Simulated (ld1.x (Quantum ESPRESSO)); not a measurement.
Pseudopotential generation for hydrogen: TM, LDA (PZ), scalar-relativistic.

Input for ld1.x (Quantum ESPRESSO) 7.5:

```
&input
   title='H', zed=1., rel=1, dft='PZ', iswitch=3,
   config='1s1 2p-2',
   nld=2, rlderiv=1.50, eminld=-2.0, emaxld=5.0, deld=0.02
 /
 &inputp
   pseudotype=2, tm=.true., lloc=-1, rcloc=1.25,
   nlcc=.false.,
   file_pseudopw='H.UPF', file_wfcaegen='ae.wfc', file_wfcncgen='nc.wfc', file_beta='beta', file_chi='chi'
 /
2
1S  1  0   1.00   0.00  1.35  1.35  0.0
2P  2  1  -2.00   0.30  1.00  1.00  0.0
 &test
   configts(1)='1s1'
 /
```

Command:

```bash
ld1.x < H.in > H.out
```

The program printed (shortened: banner, matrices, multipoles, cross overlaps and the repeated all-electron block are left out):

```
Program LD1 v.7.5
     --------------------------- All-electron run ----------------------------

     H
     scalar relativistic calculation

     atomic number is  1.00
     dft =PZ   lsd =0 sic =0 latt =0  beta=0.20 tr2=1.0E-14
     Exchange-correlation= PZ
                           (   1   1   0   0   0   0   0)
     mesh = 929 r(mesh) =  99.48432 a.u. xmin = -7.00 dx = 0.01250
     1 Ry =  13.60569312 eV, c = 137.03599908

     n l     nl                  e(Ry)          e(Ha)          e(eV)
     1 0     1S 1( 1.00)        -0.4673        -0.2337        -6.3583

     final scf error:  5.8E-15 reached in  16 iterations

     Etot =      -0.891795 Ry,      -0.445897 Ha,     -12.133489 eV

     Ekin =       0.849687 Ry,       0.424844 Ha,      11.560585 eV
     Encl =      -1.841622 Ry,      -0.920811 Ha,     -25.056546 eV
     Eh   =       0.565570 Ry,       0.282785 Ha,       7.694965 eV
     Exc  =      -0.465430 Ry,      -0.232715 Ha,      -6.332492 eV

     normalization and overlap integrals

     s(1S/1S) =  1.000000  <r> =   1.6733  <r2> =    3.8158  r(max) =   1.0513

     ------------------------ End of All-electron run ------------------------

     --------------------- Generating NC pseudopotential ---------------------

      Generating local potential from pseudized AE potential:
      Matching radius rcloc =   1.2500

      Local pseudo, rcloc= 1.252 Estimated cut-off energy=    14.66 Ry

      Wfc   1S  rcut= 1.350  Using Troullier-Martins method

      Wfc   2P  rcut= 1.000  Using Troullier-Martins method

     ------------------- End of pseudopotential generation -------------------

     Computing logarithmic derivative in   1.50121
     Computing logarithmic derivative in   1.50121
     Computing the partial wave expansion
     R is outside the sphere for l=    0 j= 0.00
     R is outside the sphere for l=    1 j= 0.00

     ---------------------- Testing the pseudopotential ----------------------

     H
     scalar relativistic calculation

     atomic number is  1.00   valence charge is  1.00
     dft =PZ   lsd =0 sic =0 latt =0  beta=0.20 tr2=1.0E-14
     mesh = 929 r(mesh) =  99.48432 xmin = -7.00 dx = 0.01250

     n l     nl             e AE (Ry)        e PS (Ry)    De AE-PS (Ry)
     1 0     1S   1( 1.00)       -0.46733       -0.46733        0.00000

     eps = 3.5E-18  iter =  4

     Etot =      -0.891795 Ry,      -0.445897 Ha,     -12.133489 eV
     Etotps =    -0.890789 Ry,      -0.445395 Ha,     -12.119807 eV

     Ekin =       0.818325 Ry,       0.409162 Ha,      11.133877 eV
     Encl =      -1.565761 Ry,      -0.782881 Ha,     -21.303266 eV
     Ehrt =       0.564016 Ry,       0.282008 Ha,       7.673832 eV
     Ecxc =      -0.463717 Ry,      -0.231858 Ha,      -6.309185 eV
     Epseu=      -0.243653 Ry,      -0.121826 Ha,      -3.315065 eV

     ---------------------- End of pseudopotential test ----------------------
```

Generation and configuration tests took about 0.3 s on one core of a shared server CPU.
